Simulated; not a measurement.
Consider the silylene formation by 1,1-elimination: `CC[SiH](C)F` → `CC[Si]F` + CH₄.

Computed with an electronic-structure code on PBE0-D4/def2-TZVP structures; ΔE is electronic, products minus reactants. CCSD(T)/CBS is the MP2 limit (def2-TZVPP, def2-QZVPP) plus CCSD(T) − MP2 in def2-TZVPP, frozen cores. This one scheme is used for every species. DFT in def2-TZVPP. B3LYP here is the variant with VWN-RPA as its local correlation; programs differ in this. HSE06 is defined as in plane-wave codes. Each species was taken in one conformer, which may not be the lowest.

CCSD(T)/CBS gives +2.06 eV.

(1) Another level gave +2.06 eV. Which?
A. B3LYP-D4/def2-TZVPP
B. B3LYP/def2-TZVPP
C. HSE06/def2-TZVPP
D. CCSD/def2-TZVPP

Largest T1 diagnostic among the species: 0.013.

Answers

(1) C. HSE06 2.06, B3LYP 1.82, B3LYP-D4 1.95, CCSD/def2-TZVPP 2.02 eV.

From BLYP to BHLYP (50 % exact exchange), in def2-TZVPP and without D4, ΔE moves by +0.41 eV. The D4 term adds +0.13 eV with B3LYP and +0.07 eV with PBE0; it sums over pairs of atoms, weighted by their polarisabilities, and B3LYP, whose exchange is more repulsive, gets the larger term.

CCSD(T)/CBS has its own doubt, a few kJ/mol and more with outer-core shells, so smaller differences from it don't rank the levels.

Wall times of runs on species here (5 to 14 atoms): PBE0-D4/def2-TZVPP single point (3 runs), 0.25 to 1.8 s each; PBE0-D4/def2-TZVP vibrational analysis (3 runs), 1.7 to 81 s each. They ran on 2 to 4 threads of AMD EPYC 9R45 (where recorded). Some hosts were shared, so the times are rough. The program was a development build.
